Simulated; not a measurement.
# Which isomer of CH5BFO+ gives these data?

These gas-phase data were calculated for one isomer of CH5BFO+ at r2SCAN-D4/def2-SVP (harmonic, unscaled wavenumbers; equilibrium rotational constants with average atomic masses):

- rotational constants: 14.54, 6.008, 4.39 GHz
- all wavenumbers above 1500 cm⁻¹: 3715, 3557, 3176, 3090, 2739, 1597

Candidates:

(1) `CB([OH2+])F`, a singlet
(2) `C[OH+]BF`, a singlet
(3) `[OH2+]CBF`, a singlet

Question: Assign the data to one candidate and say why.

Answer: Candidate (3). The band at 2739 cm⁻¹ lies where the B–H stretch is expected; (1) has no mode between 2350 and 2900 cm⁻¹. 2 modes lie between 3300 and 4000 cm⁻¹, one for each O–H bond, while (2) has 1.

The same quantities for all candidates:

|  | rotational constants (GHz) | wavenumbers above 1500 cm⁻¹ | E above the lowest, r2SCAN-D4/def2-SVP (kcal/mol) |
| --- | --- | --- | --- |
| (1) | 9.432, 7.631, 4.33 | 3749, 3635, 3172, 3118, 3038, 1585, 1547 | 0.0 |
| (2) | 38.65, 3.87, 3.603 | 3640, 3254, 3247, 3095, 2799, 1502 | 22.7 |
| (3) | 14.54, 6.008, 4.39 | 3715, 3557, 3176, 3090, 2739, 1597 | 49.4 |

Each candidate is one conformer. Programs: an electronic-structure code.

Timing: 6 timed runs behind this (inputs of 9 atoms) took 20 to 94 s of wall time each (median 71 s), on 2 threads of Intel Xeon at 2.5 GHz (Skylake/Cascade Lake). Launch command: `dft run input.yaml --threads 2 --pin off --max-ram 4350MiB --events-out events.jsonl --progress --plain --runs-dir runs`. The hosts were shared, so the times are rough. The program was a development build.
